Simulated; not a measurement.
Results of a calculation; reference values are marked as such.
Species: Se I. Configuration: [Ar] 3d10 4s2 4p4. Level of theory: scalar-relativistic Kohn-Sham, SCAN, spin-polarised, spherical densities, finite nucleus; open shells are filled with parallel spins first; meta-GGA in the generalised Kohn-Sham scheme; Fermi nuclear charge, rms radius 4.14 fm (a radial shooting solver on a logarithmic mesh with Libxc functionals).

X-ray form factor f0, the Fourier transform of the density (f0(0) = 34):

sin(theta)/lambda (1/angstrom),f0 (electrons)
0.05,33.289
0.1,31.476
0.15,29.210
0.2,26.988
0.25,25.007
0.3,23.272
0.4,20.288
0.5,17.646
0.6,15.249
0.8,11.370
1,8.823
1.25,7.037
1.5,6.060
2,4.774

Time and hardware: the calculation behind this needed 0.44 s of wall time on one thread (processor not recorded).
